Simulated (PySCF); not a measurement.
Computed structure and properties of [Dy(HCOO)]2+

System: [Dy(HCOO)]2+ (singlet in the valence; each metal's 4f electrons, 9 of them, lie in its core potential, out of spins and levels); start: template (C2v). Method: PySCF 2.14.0, RKS r2SCAN, Dy lcecp-1-SVP with ECP55, O def2-SVP, C def2-SVP, H def2-SVP; non-relativistic Hamiltonian with scalar-relativistic core potentials where named; density fitting; no spin-orbit coupling.

Input of the relaxation:

```python
mol = gto.M(atom='''
Dy     0.00000     0.00000    -0.51480
O      1.10000    -0.00000     1.67160
O     -1.10000     0.00000     1.67160
C      0.00000     0.00000     2.29160
H      0.00000     0.00000     3.39160''',
    basis={'Dy': 'lcecp-1-SVP', 'O': 'def2-SVP', 'C': 'def2-SVP', 'H': 'def2-SVP'},
    ecp={'Dy': 'lcecp-1-SVP'},
    charge=2, spin=0)
mf = dft.RKS(mol, xc='R2SCAN')
mf.grids.atom_grid = (50, 194)  # f atoms: unpruned, at least (60, 302)
mf = mf.density_fit()  # fitting sets: Dy AutoAux, O def2-universal-JKFIT, C def2-universal-JKFIT, H def2-universal-JKFIT
mf.conv_tol = 1e-08; mf.max_cycle = 55
mf.kernel(dm0)  # dm0: converged density of the start geometry
# quasi-Newton relaxation in Cartesian coordinates to a largest gradient under 0.00045 Eh/bohr, steps kept in the point group
```

Run from Python with OMP_NUM_THREADS=2; the lines above give its settings. Where DIIS fails, smearing, a level shift and second-order steps follow.
It took 22 s on 2 threads of Arm Neoverse V1, with other jobs on the host, from the converged density of the start.

Course of the relaxation:

```
step  energy above end (eV)  largest force component within the symmetry (eV/Å)
   0                 0.9924                                               4.184
   1                 0.4909                                               3.597
   2                 0.1718                                               2.355
   3                 0.0227                                               0.953
   4                 0.0018                                               0.248
   5                 0.0000                                               0.027
   6                 0.0000                                               0.005
```

Relaxed geometry (C2v):

```xyz
5

Dy    0.0000    0.0000   -0.2572
O     1.0899    0.0000    1.5710
O    -1.0899    0.0000    1.5710
C     0.0000    0.0000    2.2593
H     0.0000    0.0000    3.3675
```

```
      contact      Å
Dy1–O2 (HCOO)  2.128
```

On the finer grid (75, 302):

The HOMO is -19.12 eV, the LUMO is -14.09 eV and the dipole about the centre of mass is 2.51 D. The set of Mulliken populations of Dy1 outside the core potential is s 2.16, p 6.10, d 0.77, f 0.05 and the D3(BJ) dispersion energy (not in the energies) is -0.020 eV.

```
atom  Mulliken (e)  Löwdin (e)  spin (e)
 Dy1          1.92        1.76      0.00
  O2         -0.33       -0.10      0.00
  O3         -0.33       -0.10      0.00
  C4          0.52        0.34      0.00
  H5          0.21        0.11      0.00
```

The 4f levels lie in the core potential and are missing. Their spin isn't counted.

No frequency check is given here. The steps kept the symmetry C2v of the start, so a lower state may lie off it.

Taking off one HCOO (charge -1, singlet; the rest: singlet) in vacuum, both parts rigid, costs 24.21 eV; the small basis without counterpoise inflates it. Most of it is the attraction of opposite charges; other ways to part are cheaper, and one spin state was tried for the rest.

Rigid scan of HCOO along the line from its metal, all other atoms held (where the atom bridges, its other bond changes as well):

```tsv
distance to the donors' midpoint (Å)	energy (eV)
1.53	1.523
1.63	0.599
1.73	0.134
1.83	0.000
1.93	0.104
2.03	0.370
2.23	1.190
```

One start shape was tried, so this needn't be the lowest isomer.

An lcecp potential fixes the number of 4f electrons, so in runs with it no electron can move into or out of that shell.
